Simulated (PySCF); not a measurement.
A structure optimised at PBE0-D3(BJ)/def2-SVP, used in a PySCF frequency run:

```xyz
10

O      1.6502    -1.1590    -0.0457
C      0.3741    -0.7552     0.3435
C     -0.8265    -0.9731    -0.6104
O     -1.3009     0.3970    -0.4890
B     -0.2121     0.7248     0.2515
F      0.1031     1.9377     0.6539
H      2.0184    -0.5112    -0.6530
H      0.1633    -1.2143     1.3243
H     -0.5222    -1.1911    -1.6459
H     -1.6065    -1.6802    -0.2889
```

### Question
Write its SMILES and formula.

### Answer
O[C@@H]1COB1F, C2H4BFO2

### Question
What are its rotational constants (standard atomic weights)?

### Answer
5.3985, 3.3462, 2.2138 GHz
